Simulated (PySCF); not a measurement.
## Spinor energies of Fm⁷³⁺ (fermium, charge +73)

Start: [Ar] 3d9; 3d3/2 filled at m_j = -1/2, +1/2, +3/2; 3d5/2 filled at m_j = -5/2, -3/2, -1/2, +1/2, +3/2, +5/2. Calculated with PySCF 2.14 in an uncontracted even-tempered set (15 s from 28 bohr⁻², ratio 2.8; 13 p from 36 bohr⁻², ratio 2.8; 8 d from 36 bohr⁻², ratio 2.8; 3 f from 130 bohr⁻², ratio 3): generalised Hartree-Fock with the X2C-1e Hamiltonian and a Gaussian nucleus; one run each with spin-orbit coupling (SO) screened by Boettger's factors, then bare. This is a chosen level, not necessarily the ground level.

```json
{"spinor shell": "1s1/2", "electrons": "2", "ε, screened SO (eV)": "-148101.3", "ε, bare SO (eV)": "-148095.3", "weight of nominal j (bare SO)": "1.000", "rms radius, bare SO (bohr)": "0.0133"}
{"spinor shell": "2s1/2", "electrons": "2", "ε, screened SO (eV)": "-32942.2", "ε, bare SO (eV)": "-32940.7", "weight of nominal j (bare SO)": "1.000", "rms radius, bare SO (bohr)": "0.0541"}
{"spinor shell": "2p1/2", "electrons": "2", "ε, screened SO (eV)": "-32039.8", "ε, bare SO (eV)": "-32169.2", "weight of nominal j (bare SO)": "1.000", "rms radius, bare SO (bohr)": "0.0447"}
{"spinor shell": "2p3/2", "electrons": "4", "ε, screened SO (eV)": "-26168.9", "ε, bare SO (eV)": "-26141.8", "weight of nominal j (bare SO)": "1.000", "rms radius, bare SO (bohr)": "0.0555"}
{"spinor shell": "3s1/2", "electrons": "2", "ε, screened SO (eV)": "-12108.0", "ε, bare SO (eV)": "-12107.7", "weight of nominal j (bare SO)": "1.000", "rms radius, bare SO (bohr)": "0.136"}
{"spinor shell": "3p1/2", "electrons": "2", "ε, screened SO (eV)": "-11708.4", "ε, bare SO (eV)": "-11739.8", "weight of nominal j (bare SO)": "1.000", "rms radius, bare SO (bohr)": "0.128"}
{"spinor shell": "3p3/2", "electrons": "4", "ε, screened SO (eV)": "-10237.4", "ε, bare SO (eV)": "-10230.5", "weight of nominal j (bare SO)": "1.000", "rms radius, bare SO (bohr)": "0.148"}
{"spinor shell": "3d3/2", "electrons": "3", "ε, screened SO (eV)": "-9685.4", "ε, bare SO (eV)": "-9706.3", "weight of nominal j (bare SO)": "1.000", "rms radius, bare SO (bohr)": "0.126"}
{"spinor shell": "3d5/2", "electrons": "6", "ε, screened SO (eV)": "-9397.2", "ε, bare SO (eV)": "-9385.2", "weight of nominal j (bare SO)": "1.000", "rms radius, bare SO (bohr)": "0.131"}
```

| quantity | screened SO | bare SO |
| --- | --- | --- |
| E (hartree) | -29475.08249 | -29481.88048 |
| M_J | 3/2 | 3/2 |
| ⟨J²⟩ | 3.750 | 3.750 |
| ⟨L²⟩ | 6.254 | 6.268 |
| ⟨S²⟩ | 1.004 | 1.017 |

Each row is a mean over spinors that exchange with the open shell spreads, by up to 38.838 eV (3p1/2).

Breit and QED terms are absent; they matter most for the inner s and p1/2 levels.

Densities and radii are taken from the X2C orbitals without a picture-change correction, which distorts them close to the nucleus.
